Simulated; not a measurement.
Results of a calculation; reference values are marked as such.
Lr71+, configuration [Ar] 3d10 4s2 4p2. Level of theory: Dirac Kohn-Sham, LB94 model potential, spin-unpolarised, spherical densities, finite nucleus; open shells fill j = l - 1/2 first; Fermi nuclear charge, rms radius 5.95 fm (estimated from 0.836 A^(1/3) + 0.57 fm) (a radial shooting solver on a logarithmic mesh with Libxc functionals).

Normalised radial functions P(r) = r R(r) (large component), r in bohr:

r           4p1/2    4p3/2
0.001787   0.1934   0.0320
0.002272   0.2381   0.0486
0.002865   0.2922   0.0723
0.003642   0.3621   0.1082
0.004593   0.4457   0.1580
0.005839   0.5506   0.2303
0.007364   0.6699   0.3256
0.009362   0.8071   0.4543
0.01181    0.9412   0.6078
0.01501    1.0564   0.7867
0.01893    1.1054   0.9537
0.02406    1.0331   1.0699
0.03035    0.7824   1.0548
0.03858    0.2936   0.8190
0.04865   -0.3703   0.3230
0.06185   -1.0893  -0.4199
0.07799   -1.5144  -1.1421
0.09915   -1.3150  -1.4911
0.125     -0.3582  -1.0712
0.159      1.0938   0.1668
0.2005     2.1994   1.5690
0.2548     2.3578   2.3179
0.3214     1.6305   1.9713
0.4086     0.7033   1.0316
0.5152     0.1868   0.3322
0.655      0.0249   0.0552
0.826      0.0016   0.0046

4p1/2: eigenvalue -5959.6 eV, 2 radial nodes at r = 0.0430, 0.133 bohr, <r> = 0.235 bohr, 90 % of the charge inside 0.338 bohr. 4p3/2 (empty): eigenvalue -5355.9 eV, 2 radial nodes at r = 0.0543, 0.155 bohr, <r> = 0.263 bohr, 90 % of the charge inside 0.375 bohr.

Run time: the run behind this needed 0.12 s of wall time on one thread (processor not recorded).
